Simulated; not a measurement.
Hf(C6H5F)2 (C12H10F2Hf). Total charge 0; triplet. Geometry r2SCAN-D4/def2-SVP; atoms count from 1.

```xyz
25

Hf    0.033   -0.045    0.003
C    -1.365   -2.083    0.466
F    -1.346   -3.205   -0.272
C    -0.422   -1.951    1.505
C    -0.464   -0.758    2.309
C    -1.420    0.247    2.016
C    -2.243    0.162    0.864
C    -2.207   -1.028    0.051
H     0.232   -2.790    1.751
H     0.185   -0.667    3.182
H    -1.448    1.153    2.627
H    -2.958    0.955    0.636
H    -2.898   -1.181   -0.779
C     2.427    0.607   -0.409
F     3.457    0.271    0.386
C     2.037   -0.300   -1.416
C     0.950    0.078   -2.280
C     0.295    1.317   -2.076
C     0.597    2.130   -0.955
C     1.683    1.761   -0.083
H     2.631   -1.199   -1.593
H     0.688   -0.555   -3.130
H    -0.532    1.599   -2.734
H     0.068    3.072   -0.796
H     2.020    2.410    0.728
```

In the def2 sets Hf takes a core potential; there is no spin–orbit coupling. At PBE0-D4/def2-SVP a singlet of charge 0 lies 0.64 eV below the triplet, each at its own geometry.

Question: Estimate the Mulliken populations from the PBE0/def2-SVP orbitals of the program.

Answer: 
```json
{"atom": "Hf1", "charge (e)": "0.38", "spin (α − β)": "1.49", "d electrons": "2.66"}
{"atom": "C2", "charge (e)": "0.29", "spin (α − β)": "0.17", "d electrons": "–"}
{"atom": "F3", "charge (e)": "-0.20", "spin (α − β)": "0.01", "d electrons": "–"}
{"atom": "C4", "charge (e)": "-0.18", "spin (α − β)": "-0.06", "d electrons": "–"}
{"atom": "C5", "charge (e)": "-0.11", "spin (α − β)": "0.04", "d electrons": "–"}
{"atom": "C6", "charge (e)": "-0.02", "spin (α − β)": "0.13", "d electrons": "–"}
{"atom": "C7", "charge (e)": "-0.11", "spin (α − β)": "-0.03", "d electrons": "–"}
{"atom": "C8", "charge (e)": "-0.18", "spin (α − β)": "-0.01", "d electrons": "–"}
{"atom": "H9", "charge (e)": "0.06", "spin (α − β)": "0.00", "d electrons": "–"}
{"atom": "H10", "charge (e)": "0.06", "spin (α − β)": "0.00", "d electrons": "–"}
{"atom": "H11", "charge (e)": "0.06", "spin (α − β)": "-0.01", "d electrons": "–"}
{"atom": "H12", "charge (e)": "0.06", "spin (α − β)": "0.00", "d electrons": "–"}
{"atom": "H13", "charge (e)": "0.06", "spin (α − β)": "0.00", "d electrons": "–"}
{"atom": "C14", "charge (e)": "0.29", "spin (α − β)": "0.17", "d electrons": "–"}
{"atom": "F15", "charge (e)": "-0.20", "spin (α − β)": "0.01", "d electrons": "–"}
{"atom": "C16", "charge (e)": "-0.18", "spin (α − β)": "-0.06", "d electrons": "–"}
{"atom": "C17", "charge (e)": "-0.11", "spin (α − β)": "0.04", "d electrons": "–"}
{"atom": "C18", "charge (e)": "-0.02", "spin (α − β)": "0.13", "d electrons": "–"}
{"atom": "C19", "charge (e)": "-0.11", "spin (α − β)": "-0.03", "d electrons": "–"}
{"atom": "C20", "charge (e)": "-0.18", "spin (α − β)": "-0.01", "d electrons": "–"}
{"atom": "H21", "charge (e)": "0.06", "spin (α − β)": "0.00", "d electrons": "–"}
{"atom": "H22", "charge (e)": "0.06", "spin (α − β)": "0.00", "d electrons": "–"}
{"atom": "H23", "charge (e)": "0.06", "spin (α − β)": "-0.01", "d electrons": "–"}
{"atom": "H24", "charge (e)": "0.06", "spin (α − β)": "0.00", "d electrons": "–"}
{"atom": "H25", "charge (e)": "0.06", "spin (α − β)": "0.00", "d electrons": "–"}
```
Mulliken values and Mayer orders depend strongly on the basis.

Question: Where does the spin sit?

Answer: Summed by element: Hf 1.49, C 0.48, F 0.02, H 0.01, of 2 unpaired in all. Largest on single atoms: Hf1 1.49, C2 0.17, C14 0.17.

Question: And the Mayer bond orders between bonded heavy atoms (over 0.3)?

Answer: Hf1–C4 0.34 (2.47 Å); Hf1–C5 0.36 (2.46 Å); Hf1–C7 0.36 (2.44 Å); Hf1–C8 0.37 (2.45 Å); Hf1–C16 0.34 (2.47 Å); Hf1–C17 0.36 (2.46 Å); Hf1–C19 0.36 (2.44 Å); Hf1–C20 0.37 (2.45 Å); C2–F3 1.00 (1.34 Å); C2–C4 1.23 (1.41 Å); C2–C8 1.22 (1.41 Å); C4–C5 1.10 (1.44 Å); C5–C6 1.24 (1.42 Å); C6–C7 1.23 (1.42 Å); C7–C8 1.09 (1.44 Å); C14–F15 1.00 (1.34 Å); C14–C16 1.23 (1.41 Å); C14–C20 1.22 (1.41 Å); C16–C17 1.10 (1.44 Å); C17–C18 1.24 (1.42 Å); C18–C19 1.23 (1.42 Å); C19–C20 1.09 (1.44 Å).
